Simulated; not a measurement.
The numbers below are computed, except where a source is named.
Problem. These are the eigenvalues of the occupied orbitals of an atom or ion with whole-number occupations (eV). Code: a radial shooting solver on a logarithmic mesh with Libxc functionals. Model: Dirac Kohn-Sham, HCTH/407, spin-unpolarised, spherical densities, finite nucleus; Fermi nuclear charge, rms radius of each element as measured or else 0.836 A^(1/3) + 0.57 fm.

1s1/2: -169222.7
2s1/2: -33662.10
2p1/2: -32729.25
2p3/2: -24341.65
3s1/2: -8912.502
3p1/2: -8462.752
3p3/2: -6455.384
3d3/2: -5748.239
3d5/2: -5385.283
4s1/2: -2486.435
4p1/2: -2270.073
4p3/2: -1708.202
4d3/2: -1369.035
4d5/2: -1273.862
4f5/2: -826.8594
4f7/2: -799.3794
5s1/2: -623.3899
5p1/2: -529.3838
5p3/2: -374.5517
5d3/2: -237.1569
5d5/2: -214.6848
6s1/2: -115.3160
6p1/2: -84.1545
5f5/2: -56.9454
6p3/2: -56.1281
5f7/2: -52.8103
6d3/2: -22.4831
7s1/2: -22.4566

Which element is it, and in what charge state? The configuration may be excited. Open shells, if any, fill j = l - 1/2 first.

Solution. Z = 107, bohrium, charge +2: Bh2+ in [Rn] 5f14 6d4 7s1. The list shows which subshells hold electrons but not how many an open one holds; the 1s level, -6218.8 hartree, gives Z - s = 111.5 by -(Z - s)^2/2, which with screening and relativity narrows Z to a few neighbours, and the depths of the outer levels then fix element, charge and occupations together.

Timing: the run behind this took 0.21 s of wall time on one thread (processor not recorded).
